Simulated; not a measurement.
Reactions of C2H9AlSi, SMILES `CC[SiH2][AlH2]`.

Isolated molecules relaxed with PBE0-D4/def2-TZVP; ΔE leaves out vibrations. CBS: MP2 limit from def2 TZ/QZ plus the TZ coupled-cluster correction, frozen cores. This one scheme is used for every species. DFT in def2-TZVPP. B3LYP here is the variant with VWN-RPA as its local correlation; programs differ in this. Each species was taken in one conformer, which may not be the lowest. Close contacts that the SMILES don't draw, and that count in the energies: O···B 1.68 Å in `BCO`; S···Al 2.52 Å in `[AlH2][SiH2]CS[SiH3]`.

| reaction | B3LYP-D4 (kJ/mol) | r2SCAN-D4 (kJ/mol) | CCSD(T)/CBS(def2) (kJ/mol) |
| --- | --- | --- | --- |
| `CC[SiH2][AlH2]` + `BCO` → `OC[BH][AlH2]` + `CC[SiH3]` | 25 | 35 | 31 |
| `CC[SiH2][AlH2]` + `CB[SiH2]C` → `C[SiH2][B](C)[AlH2]` + `CC[SiH3]` | 22 | 23 | 23 |
| `CC[SiH2][AlH2]` + `[SiH3]S` → `[AlH2][SiH2]CS[SiH3]` + CH₄ | -44 | -50 | -44 |
| `CC[SiH2][AlH2]` + `C[SiH3]` → `[AlH2][SiH2]C[SiH3]` + ethane | -20 | -28 | -23 |
| `CC[SiH2][AlH2]` + `BCO` → `BCO[SiH2][AlH2]` + ethane | -95 | -81 | -84 |
| `CC[SiH2][AlH2]` → `[CH3][AlH][SiH2]C` | -54 | -59 | -53 |
| `CC[SiH2][AlH2]` + `C#CCOCF` → `C#C[SiH2][AlH2]` + `CCCOCF` | -39 | -39 | -42 |
| `CC[SiH2][AlH2]` → `C[CH2][AlH2]` + `[SiH2]` | 236 | 263 | 241 |
| `CC[SiH2][AlH2]` + `CCN(C)C` → `CC[N](C)[AlH2]` + `CC[SiH2]C` | -157 | -158 | -156 |
| `CC[SiH2][AlH2]` + `CC#CCF` → `CC[SiH](F)[AlH2]` + `CC#CC` | -217 | -218 | -224 |

Largest T1 diagnostic: 0.014, for `[SiH2]`.

Wall times of runs on species here (3 to 16 atoms): PBE0-D4/def2-TZVPP single point (25 runs), 0.25 to 9 s each on 2 to 4 threads, plus one NVIDIA H100 GPU for one of the runs; PBE0-D4/def2-TZVP vibrational analysis (16 runs), 0.9 s to 4.5 min each on 2 to 4 threads, plus one NVIDIA H100 GPU for one of the runs. They ran on various AMD EPYC, Arm Neoverse and Intel Xeon processors (where recorded). Some hosts and some GPUs were shared with other jobs. The program was a development build.
